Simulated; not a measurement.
Reactions of H$_{6}$O$_{2}$Si$_{2}$, SMILES `O[SiH2][SiH2]O`.

Program: an electronic-structure code. Geometries: PBE0-D4/def2-TZVP. ΔE: electronic, gas phase. CCSD(T)/CBS adds triple-zeta CCSD(T) − MP2 to the extrapolated MP2 energy (def2 sets, frozen cores). This one scheme is used for every species, atoms too. DFT in def2-TZVPP. B3LYP here is the variant with VWN-RPA as its local correlation; programs differ in this. Open shells (•) are unrestricted, without spin–orbit coupling. Spin–orbit coupling would lower the free atoms: a little for Cl. For Br, Ga outer-core shells are correlated without core-valence functions, so the limit isn't a true one: a few kJ/mol of doubt a bond, and 10 to 20 or more in all where bonds break to atoms. Scalar relativity is left out up to krypton. Each species was taken in one conformer, which may not be the lowest.

```
                                                            reaction  PBE0-D4 (kJ/mol)  MP2/CBS(def2) (kJ/mol)  B3LYP-D4 (kJ/mol)  PBE-D4 (kJ/mol)
                 `O[SiH2][SiH2]O` + `C=N` → `C=N[SiH2][SiH2]O` + H₂O                39                      39                 43               36
                       `O[SiH2][SiH2]O` + H₂ → `O[SiH2][SiH3]` + H₂O                52                      64                 60               53
`O[SiH2][SiH2]O` + `FCN[SiH2]Cl` → `O[SiH2][SiH](O)Cl` + `FCN[SiH3]`                -5                      -4                 -6               -6
             `O[SiH2][SiH2]O` + `CBOCO` → `OCO[SiH2]O` + `CB[SiH2]O`                52                      41                 47               56
               `O[SiH2][SiH2]O` + `BCCN` → `B[SiH2][SiH2]O` + `NCCO`               161                     186                170              153
                     `O[SiH2][SiH2]O` + Cl• → `O[SiH][SiH2]O`• + HCl               -66                     -63                -54              -79
  `O[SiH2][SiH2]O` + `[GaH2][Br]` → `O[SiH2][SiH2]Br` + `[OH][GaH2]`                54                      49                 56               46
         `O[SiH2][SiH2]O` + `N[SiH3]` → `O[SiH2]N[SiH3]` + `O[SiH3]`               -77                    -100                -88              -70
    `O[SiH2][SiH2]O` + `CC[SiH2]F` → `O[SiH2][SiH3]` + `CC[SiH](O)F`               -38                     -34                -35              -37
                `O[SiH2][SiH2]O` + `[CH3]`• → `O[SiH][SiH2]O`• + CH₄               -85                     -80                -80              -96
```

Question: Give the CCSD(T)/CBS values in the same order. (Best estimate.)

Answer: The calculation gave: 43, 57, -4, 43, 173, -53, 52, -93, -36, -75 kJ/mol.

Largest T1 diagnostic: 0.015, for `O[SiH][SiH2]O`•.

Wall times of runs on species here (2 to 12 atoms): PBE-D4/def2-TZVPP single point (27 runs), 0.1 to 7.5 s each on 2 to 4 threads; PBE0-D4/def2-TZVPP single point (27 runs), 0.05 to 7.5 s each on 2 to 4 threads; B3LYP-D4/def2-TZVPP single point (27 runs), 0.1 to 14 s each on 2 to 4 threads; CCSD(T)/def2-TZVPP single point (27 runs), 0.1 s to 10 min each on 2 to 4 threads, plus one NVIDIA H100 GPU for 4 of the runs; PBE0-D4/def2-TZVP relaxation (27 runs), 0.15 to 85 s each on 2 to 4 threads, plus one NVIDIA H100 GPU for one of the runs; PBE0-D4/def2-TZVP vibrational analysis (23 runs), 0.15 s to 4.9 min each on 2 to 4 threads, plus one NVIDIA H100 GPU for one of the runs. They ran on various AMD EPYC and Arm Neoverse processors (where recorded). Some hosts and some GPUs were shared with other jobs. The program was a development build.
